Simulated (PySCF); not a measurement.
Geometry:
| atom | x (Å) | y (Å) | z (Å) |
| --- | --- | --- | --- |
| O1 | -1.413 | 0.059 | -0.001 |
| B2 | -0.209 | 0.068 | -0.013 |
| Br3 | 1.629 | 0.081 | -0.031 |

Geometry: PBE0-D3(BJ)/def2-SVP; GIAO shifts from PySCF 2.14.0 with density-fitted response routines, gas phase, non-relativistic, averaged over equivalent atoms.

At PBE0/pcSseg-1 (75 basis functions, 4.2 s wall time on 1 thread of an AMD EPYC 7R43 64-Core, shared host):
| atoms | δ (ppm) |
| --- | --- |
| O1 | 274.3 |
| B2 | 17.3 |
| Br3 | -163.0 |

References, each an isolated molecule treated in the same way: H2O for ¹⁷O (σ = 334.56 ppm); BF3·OEt2 for ¹¹B (σ = 100.73 ppm); ⁷⁹Br (σ = 2584.45 ppm) against HBr.

Q: What do these become at PBE0/pcSseg-2?

A: 
```tsv
atoms	δ at PBE0/pcSseg-2	change
O1	265.5	-8.8
B2	17.7	+0.4
Br3	-156.3	+6.7
```

Shifts are taken against calculated references (same method and geometry level): ¹⁷O (σ = 328.15 ppm) against H2O; ¹¹B (σ = 99.07 ppm) against BF3·OEt2; HBr for ⁷⁹Br (σ = 2592.19 ppm).

The largest change is at O1 (oxygen bonded to B). Cost: 135 basis functions, 4.4 s wall time on 1 thread of an AMD EPYC 7R43 64-Core, shared host.

Relativistic effects, spin–orbit coupling among them, are left out; they matter for Br and for the light atoms bonded to it. Unscaled 17O shifts of doubly bonded oxygen tend to come out too high, by tens of ppm or more. Experimental scales use liquid or dissolved standards, which lie at an offset from isolated H2O (liquid H2O: subtract about 36 ppm).
